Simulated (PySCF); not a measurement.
Atoms are numbered as in `[CH3:1][c:2]1[cH:3][n:4][p:5][c:6]([CH3:7])[cH:8]1` (H(Xn): hydrogen on atom n).

Geometry: PBE0-D3(BJ)/def2-SVP; GIAO absolute shieldings from PySCF 2.14, gas phase, non-relativistic, averaged over equivalent atoms.

At CAM-B3LYP/pcSseg-1 (183 basis functions, 47 s wall time on 1 thread of an Arm Neoverse V1, shared host):
| atoms | σ (ppm) |
| --- | --- |
| C6 | -8.3 |
| C3 | 16.9 |
| C8 | 32.9 |
| C2 | 44.3 |
| C1 | 160.6 |
| C7 | 162.0 |
| N4 | -170.8 |
| P5 | -0.1 |
| H(C3) | 21.99 |
| H(C8) | 23.57 |
| H(C7) | 28.77 |
| H(C1) | 28.87 |

**Question.** What do these become at HF/pcSseg-1?

**Answer.** 
| atoms | σ at HF/pcSseg-1 | change |
| --- | --- | --- |
| C6 | 1.3 | +9.6 |
| C3 | 25.0 | +8.1 |
| C8 | 39.5 | +6.6 |
| C2 | 55.1 | +10.8 |
| C1 | 170.8 | +10.2 |
| C7 | 172.0 | +10.0 |
| N4 | -178.8 | -8.0 |
| P5 | 49.7 | +49.8 |
| H(C3) | 22.24 | +0.25 |
| H(C8) | 23.57 | +0.00 |
| H(C7) | 29.04 | +0.27 |
| H(C1) | 29.10 | +0.23 |

The largest change is at P5 (phosphorus bonded to C, N, in a 6-membered ring). Cost: 183 basis functions, 16 s wall time on 1 thread of an Arm Neoverse V1, shared host. The order of the carbon signals is the same at both levels.
